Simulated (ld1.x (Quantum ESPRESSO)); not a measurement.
Logarithmic derivatives: Ag (Z = 47), PAW

- Element: silver
- Generator: ld1.x (Quantum ESPRESSO) 7.5
- Type: PAW
- Functional: PBE
- Relativity: scalar-relativistic
- Frozen core: [Ar] 3d10
- Valence charge: 19
- Reference configuration: 4s2 4p6 4d10 5s1 5p0
- Partial waves: 4s (bound): rcut 1.40, rcutus 1.65 bohr; 5s (bound): rcut 1.40, rcutus 1.65 bohr; 4p (bound): rcut 1.60, rcutus 2.00 bohr; 5p (bound, empty): rcut 1.60, rcutus 2.00 bohr; 4d (bound): rcut 1.25, rcutus 1.35 bohr; 4d channel at 0.95 Ry: rcut 1.25, rcutus 1.35 bohr
- Local potential: all-electron potential smoothed inside 1.20 bohr (lloc = -1)
- Core correction: a·sin(br)/r model core, default radius (core density twice the valence density)
- Augmentation charge: BESSEL, radius 1.30 bohr

The phase is arctan(r·u′/u) with u = r·R(r), unwrapped; energies in Ry, scanned from -9 to 5 Ry. A pole is an energy at which the radial function vanishes at the test radius. The pseudo phase is shifted by a multiple of π to meet the all-electron one at the reference energy, and phase errors are pseudo minus all-electron; the curves can meet again beyond the range given. Levels narrower than the energy grid can be missing from the lists of poles.

Question: For each channel, where are the poles, and over which energies does the pseudopotential scatter like the atom?

Answer:

```csv
channel,radius (bohr),reference energy (Ry),"poles, all-electron","poles, pseudo",unbroken range about the reference energy with phases within 0.05 rad,phase error 1 Ry above the reference energy (rad)
s,2.21,-0.32,"-6.94, 3.85","-6.94, 3.82",the whole range,-0.000
p,2.21,-0.05,-4.20,"-4.19, -3.04, 3.72",-2.2 to 0.7,-0.122
d,2.21,-0.55,-0.04,-0.04,the whole range,+0.000
```

The ghost test of this file was not conclusive. Its overlap operator is not positive definite in a basis up to 400 Ry (lowest eigenvalue p -0.62), so the file is unfit for use: the generalised eigenproblem breaks down once the basis is large enough, and its test numbers describe a broken file.

Phases in the s channel:

```json
{"E (Ry)": "-9.00", "all-electron": "1.404", "pseudo": "1.404"}
{"E (Ry)": "-8.52", "all-electron": "1.396", "pseudo": "1.396"}
{"E (Ry)": "-8.04", "all-electron": "1.386", "pseudo": "1.386"}
{"E (Ry)": "-7.56", "all-electron": "1.367", "pseudo": "1.367"}
{"E (Ry)": "-7.08", "all-electron": "1.137", "pseudo": "1.136"}
{"E (Ry)": "-6.60", "all-electron": "-1.728", "pseudo": "-1.728"}
{"E (Ry)": "-6.12", "all-electron": "-1.755", "pseudo": "-1.755"}
{"E (Ry)": "-5.64", "all-electron": "-1.770", "pseudo": "-1.770"}
{"E (Ry)": "-5.16", "all-electron": "-1.785", "pseudo": "-1.785"}
{"E (Ry)": "-4.68", "all-electron": "-1.800", "pseudo": "-1.800"}
{"E (Ry)": "-4.20", "all-electron": "-1.818", "pseudo": "-1.818"}
{"E (Ry)": "-3.72", "all-electron": "-1.839", "pseudo": "-1.839"}
{"E (Ry)": "-3.24", "all-electron": "-1.865", "pseudo": "-1.865"}
{"E (Ry)": "-2.76", "all-electron": "-1.898", "pseudo": "-1.898"}
{"E (Ry)": "-2.28", "all-electron": "-1.944", "pseudo": "-1.944"}
{"E (Ry)": "-1.80", "all-electron": "-2.009", "pseudo": "-2.010"}
{"E (Ry)": "-1.32", "all-electron": "-2.112", "pseudo": "-2.112"}
{"E (Ry)": "-0.84", "all-electron": "-2.294", "pseudo": "-2.294"}
{"E (Ry)": "-0.36", "all-electron": "-2.657", "pseudo": "-2.657"}
{"E (Ry)": "0.12", "all-electron": "-3.328", "pseudo": "-3.328"}
{"E (Ry)": "0.60", "all-electron": "-3.955", "pseudo": "-3.955"}
{"E (Ry)": "1.08", "all-electron": "-4.278", "pseudo": "-4.279"}
{"E (Ry)": "1.56", "all-electron": "-4.444", "pseudo": "-4.444"}
{"E (Ry)": "2.04", "all-electron": "-4.541", "pseudo": "-4.542"}
{"E (Ry)": "2.52", "all-electron": "-4.605", "pseudo": "-4.606"}
{"E (Ry)": "3.00", "all-electron": "-4.652", "pseudo": "-4.653"}
{"E (Ry)": "3.48", "all-electron": "-4.689", "pseudo": "-4.690"}
{"E (Ry)": "3.96", "all-electron": "-4.719", "pseudo": "-4.721"}
{"E (Ry)": "4.44", "all-electron": "-4.746", "pseudo": "-4.749"}
{"E (Ry)": "4.92", "all-electron": "-4.771", "pseudo": "-4.775"}
```

The run behind this took 2.1 s on one thread (processor not recorded).
